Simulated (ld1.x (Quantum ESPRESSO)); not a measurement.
**Transferability test, TM potential for neptunium (Np)**

neptunium, norm-conserving Troullier–Martins (Kleinman–Bylander form), made with ld1.x (Quantum ESPRESSO) 7.5 (PBEsol, scalar-relativistic). Core [Xe] 4f14 5d10, reference 5f4 6s2 6p6 6d1.5 7s1.5 7p0. Waves: 6s (bound): rc 2.25 bohr; 6p (bound): rc 2.40 bohr; 6d (bound): rc 3.15 bohr; 5f (bound): rc 1.45 bohr. Local part: all-electron potential smoothed inside 2.00 bohr (lloc = -2). Core correction: Bessel-smoothed model core inside 0.85 bohr.

Occupied shells without a wave of their own: 7s. They enter only through the test configuration that unscreens the potential, and ld1.x also counts them in the model core charge.

Energies are relative to the spin-unpolarised reference configuration 5f4 6s2 6p6 6d1.5 7s1.5 7p0; without spin polarisation the order of configurations can differ from experiment. The frozen-core shift is the all-electron ΔE with the core orbitals held at their reference shape minus the fully relaxed ΔE.

ld1.x takes every shell without a wave as core, so the model core holds the 7s electrons as well and exchange and correlation see them twice. This cancels in the reference configuration, but the file is broken for other ones, and its errors say nothing about a proper core correction.

```json
{"valence configuration": "5f4 6s2 6p6 6d1 7s2 7p0", "charge": "0", "ΔE all-electron (eV)": "-1.043", "error AE − PS (meV)": "-84", "frozen-core shift (meV)": "-1.0"}
{"valence configuration": "5f4 6s2 6p6 6d1 7s1 7p0", "charge": "+1", "ΔE all-electron (eV)": "5.813", "error AE − PS (meV)": "+19", "frozen-core shift (meV)": "+3.0"}
{"valence configuration": "5f4 6s2 6p6 6d1 7s0 7p0", "charge": "+2", "ΔE all-electron (eV)": "18.049", "error AE − PS (meV)": "-64", "frozen-core shift (meV)": "+9.1"}
{"valence configuration": "5f5 6s2 6p6 6d0 7s2 7p0", "charge": "0", "ΔE all-electron (eV)": "-2.018", "error AE − PS (meV)": "-177", "frozen-core shift (meV)": "+78"}
{"valence configuration": "5f4 6s2 6p5 6d1 7s2 7p0", "charge": "+1", "ΔE all-electron (eV)": "27.415", "error AE − PS (meV)": "-204", "frozen-core shift (meV)": "+37"}
{"valence configuration": "5f4 6s2 6p6 6d0 7s2 7p1", "charge": "0", "ΔE all-electron (eV)": "0.554", "error AE − PS (meV)": "-122", "frozen-core shift (meV)": "-1.2"}
{"valence configuration": "5f4 6s2 6p6 6d2 7s1 7p0", "charge": "0", "ΔE all-electron (eV)": "1.076", "error AE − PS (meV)": "+71", "frozen-core shift (meV)": "+1.2"}
```

A variational frozen-core shift is positive and of second order in the change. This column holds negative values, so the frozen-core run of ld1.x carries numerical noise or an error of first order here, and the column gives no more than the rough size of the effect.

Timing: the calculation behind this needed 3.9 s (wall time) on one thread (processor not recorded).
